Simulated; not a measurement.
Reactions of `C#C[Si](C)(C)Cl`.

Gas-phase electronic energies from the program, PBE0-D4/def2-TZVP geometries. CBS: MP2 limit from def2 TZ/QZ plus the TZ coupled-cluster correction, frozen cores. This one scheme is used for every species. DFT in def2-TZVPP. def2 core potentials past Kr. For In, Sn outer-core shells are correlated without core-valence functions, which leaves a few kJ/mol of doubt a bond. Scalar relativity is left out up to krypton. Each species was taken in one conformer, which may not be the lowest.

```tsv
reaction	r2SCAN-D4 (eV)
`C#C[Si](C)(C)Cl` + `CC1=CC1C` → chlorotrimethylsilane + `C#CC1C=C1C`	0.01
`C#C[Si](C)(C)Cl` + `N#C[SiH2]P` → `C[Si](C)(P)Cl` + `C#C[SiH2]C#N`	0.09
`C#C[Si](C)(C)Cl` + H₂S → `C[Si](C)(S)Cl` + acetylene	-0.24
`C#C[Si](C)(C)Cl` + `[OH][SnH]([OH])[Cl]` → `C[O][SnH]([OH])[Cl]` + `C#C[SiH](C)Cl`	1.18
`C#C[Si](C)(C)Cl` + `N#CB(F)F` → `C[Si](C)(Cl)C#N` + `C#CB(F)F`	-0.18
`C#C[Si](C)(C)Cl` + `[OH][In]([F])[SH]` → `C[O][In]([F])[SH]` + `C#C[SiH](C)Cl`	1.22
`C#C[Si](C)(C)Cl` + `[CH3][Zn][CH2]Cl` → `C#C[Si](C)(Cl)Cl` + `C[CH2][Zn][CH3]`	-1.03
`C#C[Si](C)(C)Cl` + `C[SiH2]BCl` → `C[Si](C)(Cl)Cl` + `C#CB[SiH2]C`	-0.38
`C#C[Si](C)(C)Cl` + `C#C[SiH2]O` → `C[Si](C)(O)Cl` + `C#C[SiH2]C#C`	-0.12
```

Task: Give the CCSD(T)/CBS values in the same order. (Estimate.)

Result: Computed: 0.08, 0.07, -0.24, 1.17, -0.16, 1.21, -1.03, -0.27, -0.10 eV.

Largest T1 diagnostic: 0.016, for `C[O][In]([F])[SH]`.

Wall-clock times of runs on species here: PBE0-D4/def2-TZVP vibrational analysis (20 runs), 2.9 s to 4.7 min each. They ran on 2 to 4 threads of various AMD EPYC, Arm Neoverse and Intel Xeon processors (where recorded), plus one NVIDIA H100 GPU for one of the runs. Some shared hosts and GPUs; development build.
